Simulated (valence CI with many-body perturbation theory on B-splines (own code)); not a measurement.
Values are calculated unless marked as measured or tabulated.
**No⁶¹⁺ in three bases**

Method: relativistic CI+MBPT: five valence electrons over a frozen Dirac-Fock core [Kr], radial functions for each j: 7 s, 7 p, 8 d, 6 f, 4 g, 1 h, with the one-electron correlation potential Σ1, the two-electron term Σ2, the three-electron term Σ3, Breit, model QED; selected CI, second order for the rest, scaled by the run's own slope (own B-spline code, finite nucleus).

No measured spectrum was set against this ion. As an estimate, large intervals hold to a few tenths of a per cent, small ones and those within an open d or f shell to about a per cent. Among the levels kept, up to 330 cm⁻¹ of a level comes from second order outside the variational space, and about a tenth of that is noise between levels of different J, which matters for small intervals. The list stops below the first excitations out of the core. Only levels of the ground parity were solved; by the run's estimate the other parity begins above the list, which can be wrong where configurations are misplaced.

The reference run has the lowest level (4d3/2^4 4d5/2) J=5/2 and an ionisation energy of 4046.85 eV. Its largest variational space holds 19998 state functions.

Levels are named by their leading jj configuration (3d3/2^4 stands for four electrons in 3d with j = 3/2), which in mixed levels can hold well under half, so a name can repeat and another be missing. Letters in brackets count levels of one name in rising energy.

Changed runs:
A. basis 6 s, 6 p, 5 d, 5 f, 1 g
B. basis 5 s, 5 p, 4 d, 4 f

Excitation energies of the reference run in cm⁻¹, and shifts in cm⁻¹:

| Level | Reference | A | B |
| --- | --- | --- | --- |
| (4d3/2^3 4d5/2^2) J=5/2 [a] | 720248 | -301 | -759 |
| (4d3/2^3 4d5/2^2) J=7/2 [a] | 775434 | -144 | +76 |
| (4d3/2^3 4d5/2^2) J=3/2 [a] | 784875 | -126 | +47 |
| (4d3/2^3 4d5/2^2) J=11/2 | 786428 | -33 | +88 |
| (4d3/2^3 4d5/2^2) J=9/2 | 812301 | -68 | +556 |
| (4d3/2^3 4d5/2^2) J=5/2 [b] | 832038 | -23 | +968 |
| (4d3/2^3 4d5/2^2) J=7/2 [b] | 850954 | +14 | +1027 |
| (4d3/2^3 4d5/2^2) J=1/2 | 856423 | -27 | +1160 |
| (4d3/2^3 4d5/2^2) J=3/2 [b] | 945936 | +154 | +1748 |
| (4d3/2^2 4d5/2^3) J=5/2 [a] | 1488390 | -402 | -925 |
| (4d3/2^2 4d5/2^3) J=7/2 [a] | 1534810 | -301 | -169 |
| (4d3/2^2 4d5/2^3) J=11/2 | 1540690 | -199 | -207 |
| Ionisation energy (eV) | 4046.85 | -0.08 | -0.23 |

Time and hardware: 3 timed runs behind this took 52 s to 2 min of wall time each, on one thread of AMD EPYC 7R43 (Zen 3). The hosts were shared with other jobs, which can slow a run.
